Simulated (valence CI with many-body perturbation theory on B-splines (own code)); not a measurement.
Values are calculated unless marked as measured or tabulated.
# Bh92+: input, log and results

Method: configuration interaction combined with many-body perturbation theory (CI+MBPT): five valence electrons over a frozen Dirac-Fock core [Ne], a basis of 6 s, 6 p, 5 d, 3 f, 1 g functions for each j, with the one-electron correlation potential Σ1 (screened to all orders), the two-electron term Σ2, the three-electron term Σ3, Breit, model QED; selected single and double excitations, second order for the rest, scaled by the run's own slope (own B-spline code, finite nucleus).

Command, and the settings that its task file holds:

```sh
python run_cv.py task.json out
```

```
atom Bh  Z=107  mass_number=270  rms_radius_fm=5.9733
core [Ne]
valence 3s2 3p3
avg = 1
basis = S
breit = 1
cap = 10000
capref = 1200
cscale = 1
de = 0.0
dress = 0
eps = 2e-08
extrap = 1
h = 0.27
hh = 1
l2 = 3
lcore = 6
maxit = 60
n2 = 5
natural = 1
nlev = 20
nno = [3, 3, 3, 2, 1]
nroot = 26
nsp = [3, 3, 2, 1, 0]
pt2 = 1
qed = 1
rpa = 1
s1 = 2
s2 = 1
s3 = 1
screen = 1
tol = 2e-05
whole = 1
```

It took 27 s on 1 thread of Arm Neoverse N1, on a shared host.

Log. The first blocks belong to the next ion, which gives the ionisation energy. Fields: 2J, parity (1 odd), roots, reference size, generating configurations, candidates as configurations/state functions, variational space P, stored matrix elements, Davidson steps; e2 is the range of second-order energies in hartree. The first line gives the box (bohr), its intervals, the orbitals and the steps of their self-consistent field. Window is the range of levels sought, series limit the energy at which the first omitted orbital would enter, core excitation an estimate of the first excitation out of the core, left out the lowest levels not solved, and shifts from estimates the range by which levels moved from their first estimate, all in cm⁻¹.

```
rmax 0.9 intervals 52 orbitals 36 references ['3s2 3p3', '3s2 3p2 3d', '3s 3p4', '3s2 3p 3d2', '3s 3p3 3d'] scf 3 t 1.0
2J=0 par=0 roots 2 ref 27 generators 6 cand 2707/4109 P 719/999 nnz 0 it 0
2J=0 par=0 roots 2 ref 27 generators 7 cand 2461/4107 P 1378/2071 nnz 0 it 5
   second order: generators 8 cand 1802/3035 e2 -0.00001 -0.00000
reference levels 428, estimated 71, window 24295250 1/cm; series limit 76918324, core excitation 136880399
2J=3 par=1 roots 6 ref 42 generators 7 cand 5614/46561 P 934/3545 nnz 1.3e+06 it 4
2J=3 par=1 roots 6 ref 42 generators 10 cand 6208/52321 P 2032/9994 nnz 8.6e+06 it 5
   second order: generators 20 cand 6711/69099 e2 -0.00596 -0.00064
2J=3 par=0 roots 7 ref 69 generators 6 cand 5082/41614 P 935/3593 nnz 1.3e+06 it 5
2J=3 par=0 roots 7 ref 69 generators 11 cand 6742/64252 P 2044/10000 nnz 8.3e+06 it 6
   second order: generators 22 cand 6704/69069 e2 -0.00328 -0.00099
2J=5 par=0 roots 7 ref 71 generators 6 cand 5153/49125 P 884/3576 nnz 1.4e+06 it 6
2J=5 par=0 roots 7 ref 71 generators 12 cand 6828/76944 P 1937/9998 nnz 8.5e+06 it 9
   second order: generators 21 cand 6592/83715 e2 -0.00394 -0.00172
2J=5 par=1 roots 5 ref 36 generators 6 cand 5695/55196 P 828/3539 nnz 1.3e+06 it 5
2J=5 par=1 roots 5 ref 36 generators 8 cand 6061/61583 P 1839/9994 nnz 8.8e+06 it 8
   second order: generators 19 cand 7405/87773 e2 -0.00613 -0.00227
2J=1 par=1 roots 5 ref 28 generators 6 cand 5084/25850 P 1166/3529 nnz 1.2e+06 it 5
2J=1 par=1 roots 5 ref 28 generators 9 cand 5643/32800 P 2660/9993 nnz 7.5e+06 it 6
   second order: generators 19 cand 5384/32866 e2 -0.00170 -0.00031
2J=1 par=0 roots 4 ref 45 generators 4 cand 3899/18142 P 1184/3558 nnz 1.2e+06 it 5
2J=1 par=0 roots 4 ref 45 generators 9 cand 5606/31401 P 2593/9989 nnz 8.4e+06 it 5
   second order: generators 18 cand 5541/35032 e2 -0.00032 -0.00013
2J=7 par=0 roots 4 ref 51 generators 4 cand 4216/45370 P 784/3563 nnz 1.5e+06 it 5
2J=7 par=0 roots 4 ref 51 generators 8 cand 5894/70859 P 1657/9995 nnz 9.5e+06 it 5
   second order: generators 15 cand 6556/80388 e2 -0.00367 -0.00200
2J=7 par=1 roots 2 ref 25 generators 4 cand 4200/45405 P 807/3534 nnz 1.5e+06 it 4
2J=7 par=1 roots 2 ref 25 generators 6 cand 5077/54602 P 1592/9997 nnz 1.1e+07 it 5
   second order: generators 10 cand 6105/74168 e2 -0.00222 -0.00109
2J=9 par=0 roots 2 ref 31 generators 3 cand 2997/29766 P 865/3497 nnz 1.4e+06 it 4
2J=9 par=0 roots 2 ref 31 generators 4 cand 3638/43858 P 1777/9973 nnz 1e+07 it 5
   second order: generators 12 cand 5513/59268 e2 -0.00082 -0.00072
left out: unestimated 37145328, estimated 27488786, shifts from estimates -100 to 50
operators 0.8
```

The Davidson iterations converged. The settings are bad on purpose, so the numbers may not be properties of the ion.

The last digits are not significant, and no measured levels were compared; by estimate large intervals hold to a few tenths of a per cent, small ones and those within an open d or f shell to about a per cent. Among the levels kept, up to 870 cm⁻¹ of a level comes from second order outside the variational space, and about a tenth of that is noise between levels of different J, which matters for small intervals.

```yaml
Valence_energy: -3106.568 hartree
Ionisation_energy: "14504 eV (NIST: 14500 ± 400 eV (theoretical))"
Reference_configurations_for_the_orbitals: 3s2 3p3, 3s2 3p2 3d, 3s 3p4, 3s2 3p 3d2, 3s 3p3 3d
Radial_orbitals: 36
Box_radius: 0.9063 bohr
Largest_variational_space: 10000
Lowest_levels: (3s^2 3p1/2^2 3p3/2) J=3/2 0.0, (3s^2 3p1/2^2 3d3/2) J=3/2 372.1, (3s^2 3p1/2^2 3d5/2) J=5/2 837.3, (3s^2 3p1/2 3p3/2^2) J=3/2 2281.5, (3s^2 3p1/2 3p3/2^2) J=5/2 2297.4, (3s^2 3p1/2 3p3/2^2) J=1/2 2323.4, (3s 3p1/2^2 3p3/2^2) J=5/2 2604.3, (3s^2 3p1/2 3p3/2 3d3/2) J=3/2 [a] 2634.4, (3s^2 3p1/2 3p3/2 3d3/2) J=5/2 [a] 2645.3, (3s^2 3p1/2 3p3/2 3d3/2) J=1/2 [a] 2647.5, (3s^2 3p1/2 3p3/2 3d3/2) J=1/2 [b] 2655.8, (3s^2 3p1/2 3p3/2 3d3/2) J=3/2 [b] 2657.8, (3s^2 3p1/2 3p3/2 3d3/2) J=7/2 2662.4, (3s^2 3p1/2 3p3/2 3d3/2) J=5/2 [b] 2718.7 eV
```

Levels are named by their leading jj configuration (3d3/2^4 stands for four electrons in 3d with j = 3/2), which in mixed levels can hold well under half, so a name can repeat and another be missing. Letters in brackets count levels of one name in rising energy.
